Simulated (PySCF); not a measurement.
Orbital levels, dipole, atomic charges and TDA excitation energies of neutral, closed-shell HO–SiH2–SH (`O[SiH2]S`).

Level of theory: CAM-B3LYP-D3(BJ)/def2-TZVPD run with PySCF 2.14.0.

```python
import json, numpy as np
from pyscf import gto, dft
from fastk import lowrank_exchange
atoms = """
O     -1.265458     0.795758    -0.079443
Si    -0.238870    -0.482605    -0.077552
S      1.741052     0.025225     0.533376
H     -1.330611     1.344681     0.705226
H     -0.266009    -0.982579    -1.459658
H     -0.636005    -1.520400     0.894153
H      1.995900     0.819919    -0.516102
"""
def scf(charge, spin, dm0=None):
    mol = gto.M(atom=atoms, basis='def2-tzvpd', ecp={}, charge=charge, spin=spin, verbose=4, max_memory=3780)
    mf = dft.KS(mol, xc='cam-b3lyp').density_fit(auxbasis="def2-universal-jkfit")
    mf.disp = 'd3bj'
    mf.grids.level = 3
    mf.conv_tol = 1e-8
    mf.max_cycle = 60
    mf.kernel(dm0)
    if not mf.converged:
        mf = mf.newton().run(mf.mo_coeff, mf.mo_occ).undo_soscf()
    return mf
mf = scf(0, 0)
lowrank_exchange(mf)  # same exchange matrices as the stock routine, built faster for response steps
e, occ = np.ravel(mf.mo_energy), np.ravel(mf.mo_occ)
ev = 27.211386245988
occupied, empty = np.sort(e[occ > 0]) * ev, np.sort(e[occ == 0]) * ev
print("highest occupied levels (eV):", np.round(occupied[-6:], 3))
print("lowest empty levels (eV):", np.round(empty[:6], 3))
res = dict(converged=bool(mf.converged), energy=mf.e_tot, dispersion=float(mf.get_dispersion()) if mf.do_disp() else 0.0, nlc=bool(mf.do_nlc()), nao=mf.mol.nao, cycles=mf.cycles,
           occupied=occupied[-8:].tolist(), empty=empty[:8].tolist(), dipole=mf.dip_moment().tolist(), s2=float(mf.spin_square()[0]),
           mulliken=mf.mulliken_pop(verbose=3)[1].tolist(), meta_lowdin=mf.mulliken_meta(verbose=3)[1].tolist())
mf.grids = dft.gen_grid.Grids(mf.mol).set(level=1).build()  # coarser grid for the response steps
res["stable_to_uks"] = bool(mf.stability(internal=False, external=True, return_status=True)[3])
for singlet, n in ((True, 6), (False, 3)):
    td = mf.TDA(); td.singlet = singlet; td.nstates = n; td.conv_tol = 1e-4; td.kernel(); td.analyze(verbose=3)
    res["singlets" if singlet else "triplets"] = dict(e=(td.e * ev).tolist(), converged=np.ravel(td.converged).tolist(), f=td.oscillator_strength().tolist() if singlet else None)
json.dump(res, open("result.json", "w"))
```

Output (fastk is a local helper that only speeds up exchange builds; the second block of atomic charges is the meta-Löwdin one):

```
nuclear repulsion = 153.962681113358
number of shells = 65
number of NR pGTOs = 240
number of NR cGTOs = 165
basis = def2-tzvpd
ecp = {}

******** <class 'pyscf.df.df_jk.DFRKS'> ********
method = DFRKS
initial guess = minao
damping factor = 0
level_shift factor = 0
DIIS = <class 'pyscf.scf.diis.CDIIS'>
diis_start_cycle = 1
diis_space = 8
diis_damp = 0
SCF conv_tol = 1e-08
SCF conv_tol_grad = None
SCF max_cycles = 60
direct_scf = False
XC library pyscf.dft.libxc version 7.1.2
    S. Lehtola, C. Steigemann, M. J. T. Oliveira, and M. A. L. Marques,  SoftwareX 7, 1–5 (2018)
XC functionals = cam-b3lyp
    T. Yanai, D. P. Tew, and N. C. Handy,  Chem. Phys. Lett. 393, 51 (2004)
radial grids:
    Treutler-Ahlrichs [JCP 102, 346 (1995); DOI:10.1063/1.469408] (M4) radial grids

becke partition: Becke, JCP 88, 2547 (1988); DOI:10.1063/1.454033
grids dens level: 3
symmetrized grids: False
small_rho_cutoff = 0
Initial guess from minao.
tot grids = 91376
******** <class 'pyscf.df.df.DF'> ********
auxbasis = def2-universal-jkfit
Create RSH-DF object <pyscf.df.df.DF object at 0x8cf94bc4dd0> for omega=0.33
******** <class 'pyscf.df.df.DF'> ********
auxbasis = auxmol.basis = def2-universal-jkfit
Calc dispersion correction with DFTD3.
Parameters: xc=cam-b3lyp, version=d3bj, atm=False
init E= -765.492555495695
  HOMO = -0.325022331021167  LUMO = -0.0199496819865345  gap/eV = 8.30145
cycle= 1 E= -765.345118594032  delta_E= 0.147  |g|= 0.73  |ddm|= 1.94
  HOMO = -0.263740111751132  LUMO = 0.0146206983035803  gap/eV = 7.57458
cycle= 2 E= -765.276728623283  delta_E= 0.0684  |g|= 0.988  |ddm|= 0.931
  HOMO = -0.324713052051422  LUMO = 0.00970267184968529  gap/eV = 9.09992
cycle= 3 E= -765.442714363581  delta_E= -0.166  |g|= 0.0677  |ddm|= 0.527
  HOMO = -0.336180538235423  LUMO = 0.0123839893816216  gap/eV = 9.48492
cycle= 4 E= -765.443678166364  delta_E= -0.000964  |g|= 0.0279  |ddm|= 0.0787
  HOMO = -0.332417056382766  LUMO = 0.012481243337694  gap/eV = 9.38516
cycle= 5 E= -765.443849542876  delta_E= -0.000171  |g|= 0.0039  |ddm|= 0.0248
  HOMO = -0.332589610758745  LUMO = 0.01240643038444  gap/eV = 9.38782
cycle= 6 E= -765.443853715414  delta_E= -4.17e-06  |g|= 0.000763  |ddm|= 0.00558
  HOMO = -0.332562106783577  LUMO = 0.0124014723458753  gap/eV = 9.38694
cycle= 7 E= -765.443853982295  delta_E= -2.67e-07  |g|= 0.000318  |ddm|= 0.00129
  HOMO = -0.332566155689818  LUMO = 0.0124020645571216  gap/eV = 9.38706
cycle= 8 E= -765.443854016968  delta_E= -3.47e-08  |g|= 7.14e-05  |ddm|= 0.000347
  HOMO = -0.332577575372589  LUMO = 0.0124012196392694  gap/eV = 9.38735
cycle= 9 E= -765.443854019567  delta_E= -2.6e-09  |g|= 1.67e-05  |ddm|= 0.000106
  HOMO = -0.332572706062287  LUMO = 0.0124020649703158  gap/eV = 9.38724
Extra cycle  E= -765.443854019675  delta_E= -1.07e-10  |g|= 1.21e-05  |ddm|= 3.21e-05
converged SCF energy = -765.443854019675
highest occupied levels (eV): [-12.942 -12.646 -12.418 -10.746 -10.301  -9.05 ]
lowest empty levels (eV): [0.337 0.784 1.081 1.321 1.499 1.709]
Calc dispersion correction with DFTD3.
Parameters: xc=cam-b3lyp, version=d3bj, atm=False
Dipole moment(X, Y, Z, Debye): -0.28534,  0.58462,  0.35042
 ** Mulliken atomic charges  **
charge of    0O =     -0.40770
charge of    1Si =      0.47288
charge of    2S =     -0.33402
charge of    3H =      0.30829
charge of    4H =     -0.09512
charge of    5H =     -0.09147
charge of    6H =      0.14713
 ** Mulliken atomic charges  **
charge of    0O =     -0.75737
charge of    1Si =      0.86302
charge of    2S =     -0.31403
charge of    3H =      0.35295
charge of    4H =     -0.11633
charge of    5H =     -0.12972
charge of    6H =      0.10149
tot grids = 27800
rhf_real2complex: lowest eigs of H = [0.21689913 0.24110324 0.24869453]
<class 'pyscf.df.df_jk.DFRKS'> wavefunction is stable in the real -> complex stability analysis
rhf_external: lowest eigs of H = [0.19213158 0.21556657 0.22045232]
<class 'pyscf.df.df_jk.DFRKS'> wavefunction is stable in the RHF/RKS -> UHF/UKS stability analysis

******** <class 'pyscf.tdscf.rks.TDA'> for <class 'pyscf.df.df_jk.DFRKS'> ********
nstates = 6 singlet
deg_eia_thresh = 1.000e-03
wfnsym = None
conv_tol = 0.0001
eigh lindep = 1e-12
eigh level_shift = 0
eigh max_cycle = 100

Excitation energies (eV)
[6.12961752 6.74774858 6.99285549 7.52316104 7.63394137 7.74331346]

** Singlet excitation energies and oscillator strengths **
Excited State   1:      6.12962 eV    202.27 nm  f=0.0160
Excited State   2:      6.74775 eV    183.74 nm  f=0.0558
Excited State   3:      6.99286 eV    177.30 nm  f=0.0349
Excited State   4:      7.52316 eV    164.80 nm  f=0.0148
Excited State   5:      7.63394 eV    162.41 nm  f=0.0322
Excited State   6:      7.74331 eV    160.12 nm  f=0.0175

******** <class 'pyscf.tdscf.rks.TDA'> for <class 'pyscf.df.df_jk.DFRKS'> ********
nstates = 3 triplet
deg_eia_thresh = 1.000e-03
wfnsym = None
conv_tol = 0.0001
eigh lindep = 1e-12
eigh level_shift = 0
eigh max_cycle = 100

Excitation energies (eV)
[5.66476069 6.34787843 6.51381263]

** Triplet excitation energies and oscillator strengths **
Excited State   1:      5.66476 eV    218.87 nm  f=0.0000
Excited State   2:      6.34788 eV    195.32 nm  f=0.0000
Excited State   3:      6.51381 eV    190.34 nm  f=0.0000
```

Cost: around 100 core-seconds (rough).
